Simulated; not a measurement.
Neutral gold, 79 electrons, occupied as [Xe] 4f14 5d10 6s1 (the NIST ground configuration). Method: Dirac Kohn-Sham, LDA (Slater exchange, Perdew-Wang correlation), spin-unpolarised, spherical densities, finite nucleus; Fermi nuclear charge, rms radius 5.4371 fm; computed with a radial shooting solver on a logarithmic mesh with Libxc functionals.

Radial electron density D(r) = 4 pi r^2 rho(r):

```
   r/bohr * D(r) (the largest magnitude, 147, reaches the edge; | marks zero)
0.0006361 | *
0.0007464 |  *
 0.000883 |  *
 0.001036 |   *
 0.001216 |    *
 0.001438 |      *
 0.001688 |       *
 0.001981 |         *
 0.002343 |            *
  0.00275 |               *
 0.003227 |                  *
 0.003787 |                      *
  0.00448 |                          *
 0.005257 |                              *
 0.006169 |                                  *
 0.007298 |                                     *
 0.008564 |                                        *
  0.01005 |                                         *
  0.01189 |                                          *
  0.01395 |                                         *
  0.01637 |                                       *
  0.01937 |                                      *
  0.02273 |                                     *
  0.02667 |                                      *
  0.03155 |                                          *
  0.03702 |                                               *
  0.04345 |                                                    *
  0.05139 |                                                      *
  0.06031 |                                                    *
  0.07078 |                                                *
  0.08372 |                                           *
  0.09825 |                                           *
   0.1153 |                                              *
   0.1353 |                                                  *
   0.1601 |                                                 *
   0.1878 |                                         *
   0.2204 |                                *
   0.2607 |                           *
    0.306 |                             *
   0.3591 |                                *
   0.4248 |                               *
   0.4985 |                        *
    0.585 |                *
    0.692 |          *
    0.812 |        *
   0.9529 |       *
    1.127 |     *
    1.323 |    *
    1.552 |  *
    1.836 | *
    2.155 |*
    2.529 |*
    2.992 *
    3.511 *
     4.12 *
    4.835 *
    5.719 *
    6.711 *
    7.876 *
    9.316 *
```

D(r) has 4 maxima, at r = 0.0114, 0.0518, 0.144, 0.374 bohr, and minima at 0.0224, 0.0929, 0.265 bohr, inside which lie 2.03, 11.07, 29.96 electrons.

Run time: the calculation behind this took 0.2 s (wall time) on one thread (processor not recorded).
